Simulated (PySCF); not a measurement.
## Core binding energy against partial charge

C₄H₉FGe.
Atom-mapped SMILES: `[CH3:1][C@@H:2]1[GeH2:3][CH2:4][C@@H:5]1[F:6]`

Geometry (PBE0-D3(BJ)/def2-SVP, Å), atoms numbered from 1 in this order:
```xyz
15
C4H9FGe angstrom
C      1.9199    0.3623    0.2908
C      0.5740    0.1753   -0.3709
Ge    -1.0902    1.1866    0.0586
C     -1.6575   -0.6813   -0.2937
C     -0.2085   -1.1048   -0.0256
F     -0.0770   -1.3404    1.3347
H      2.6406   -0.4077   -0.0350
H      2.3513    1.3445    0.0467
H      1.8329    0.2898    1.3841
H      0.6605    0.2229   -1.4708
H     -1.2363    1.6553    1.5161
H     -1.5539    2.2986   -0.9036
H     -1.9306   -0.8136   -1.3510
H     -2.3918   -1.1924    0.3427
H      0.1342   -2.0232   -0.5384
```

Binding energies: PySCF 2.14.0, delta-SCF UKS SCAN, pcX-2 on the ionised atom, pcseg-1 elsewhere, spin-free X2C. Charges: PBE0/pcSseg-1 ground-state density, for the ionised atom.

| atom | environment | C 1s (eV) | Mulliken (e) | IAO (e) | Hirshfeld (e) | ESP (e) |
| --- | --- | --- | --- | --- | --- | --- |
| C4 | sp3 carbon bound to germanium | 290.13 | -0.411 | -0.517 | -0.166 | -0.459 |
| C2 | sp3 carbon bound to germanium | 290.19 | -0.542 | -0.339 | -0.107 | +0.030 |
| C1 | methyl carbon | 290.55 | -0.175 | -0.408 | -0.126 | -0.525 |
| C5 | sp3 C–F carbon | 292.73 | +0.199 | +0.182 | +0.054 | +0.237 |

Problem. Give the correlation coefficient and slope of binding energy on charge for each scheme.

Solution. IAO: r = 0.97, slope 3.8 eV per e; Hirshfeld: r = 0.97, slope 12.3 eV per e; Mulliken: r = 0.94, slope 3.5 eV per e; ESP: r = 0.69, slope 2.3 eV per e. On 4 points no scheme stands out.

Problem. The point-charge model writes a binding energy as kq + V + constant, with V the potential of the other atoms' charges at the site. What does it give with the Hirshfeld charges?

Solution. V = Σ 14.40 eV Å × q/r over all other atoms: +2.27 eV at C4, +1.18 eV at C2, +1.23 eV at C1, -1.26 eV at C5. Fitting binding energy − V to q gives k = 27.6 eV per e and leaves an rms residual of 0.30 eV, against 0.27 eV for the fit on q alone. The model has no term for differences in relaxation between sites.

Geometry: PBE0-D3(BJ)/def2-SVP, one conformer, isolated molecule.

Timing: of two timed runs behind this (inputs of 15 atoms), the shorter took 23 s of wall time and the longer 39 s, on one thread of Arm Neoverse V2. For example: PBE0/pcSseg-1 NMR shielding, 23 s. The hosts were shared with other jobs.
